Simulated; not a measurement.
These are the eigenvalues of the occupied orbitals of an atom or ion with whole-number occupations (hartree). Method: Dirac Kohn-Sham, LDA (Slater exchange, Perdew-Zunger correlation), spin-unpolarised, spherical densities, finite nucleus; Fermi nuclear charge, rms radius of each element as measured or else 0.836 A^(1/3) + 0.57 fm; computed with a radial shooting solver on a logarithmic mesh with Libxc functionals.

| orbital | eigenvalue |
|---|---|
| 1s1/2 | -5091.072 |
| 2s1/2 | -979.8463 |
| 2p1/2 | -949.0162 |
| 2p3/2 | -745.3128 |
| 3s1/2 | -254.2858 |
| 3p1/2 | -239.8275 |
| 3p3/2 | -192.0024 |
| 3d3/2 | -169.0506 |
| 3d5/2 | -159.7817 |
| 4s1/2 | -68.68922 |
| 4p1/2 | -61.95707 |
| 4p3/2 | -49.02314 |
| 4d3/2 | -38.32490 |
| 4d5/2 | -36.01486 |
| 4f5/2 | -21.90527 |
| 4f7/2 | -21.26754 |
| 5s1/2 | -17.06257 |
| 5p1/2 | -14.28486 |
| 5p3/2 | -10.93708 |
| 5d3/2 | -6.85099 |
| 5d5/2 | -6.35177 |
| 6s1/2 | -3.75455 |
| 6p1/2 | -2.89542 |
| 6p3/2 | -2.31339 |
| 5f5/2 | -1.87495 |
| 5f7/2 | -1.80066 |

Which element is it, and in what charge state? The configuration may be excited. Open shells, if any, fill j = l - 1/2 first.

Answer. Z = 99, einsteinium, charge +4: Es4+ in [Rn] 5f9. The list shows which subshells hold electrons but not how many an open one holds; the 1s level, -5091.1 hartree, gives Z - s = 100.9 by -(Z - s)^2/2, which with screening and relativity narrows Z to a few neighbours, and the depths of the outer levels then fix element, charge and occupations together.

The run behind this took 0.28 s (wall time) on one thread (processor not recorded).
